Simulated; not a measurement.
The numbers below are computed, except where a source is named.
Valence configurations of Es I (all share [Rn]). Level of theory: Dirac Kohn-Sham, PBE, spin-unpolarised, spherical densities, finite nucleus; open shells fill j = l - 1/2 first; Fermi nuclear charge, rms radius 5.85 fm (estimated from 0.836 A^(1/3) + 0.57 fm) (a radial shooting solver on a logarithmic mesh with Libxc functionals). Energies are relative to 5f11 7s2; eigenvalues in eV.

valence	E (eV)	e(5f5/2)	e(5f7/2)	e(6d3/2)	e(7p1/2)	e(7s1/2)
5f11 7s2	0.000	-5.281	-3.508	-	-	-4.013
5f10.5 6d0.5 7s2	1.681	-7.405	-5.581	-1.463	-	-4.390
5f11 7s1 7p1	2.791	-6.583	-4.806	-	-1.910	-4.782
5f11 6d1 7s1	3.124	-4.971	-3.201	-0.849	-	-3.982
5f10 6d1 7s2	4.118	-9.468	-7.594	-1.961	-	-4.669
5f10.5 6d0.5 7s1 7p1	4.655	-8.612	-6.785	-2.330	-2.052	-5.100
5f10 7s2 7p1	4.824	-11.803	-9.921	-	-2.364	-5.760
5f10 7s1 7p2	8.288	-12.932	-11.047	-	-2.843	-6.371
5f9 6d1 7s1 7p2	16.582	-17.150	-15.167	-5.337	-3.011	-6.820

NIST lists [Rn] 5f11 7s2 as the ground configuration; this level of theory agrees among the configurations tried. The energies are those of spherical spin-averaged densities, not of single terms. No valid solution was reached for [Rn] 5f12 7s1.

Time and hardware: 10 timed runs behind this (1 unconverged or failed) lasted 0.22 to 2.2 s of wall time each (median 0.26 s), on one thread (processor not recorded).
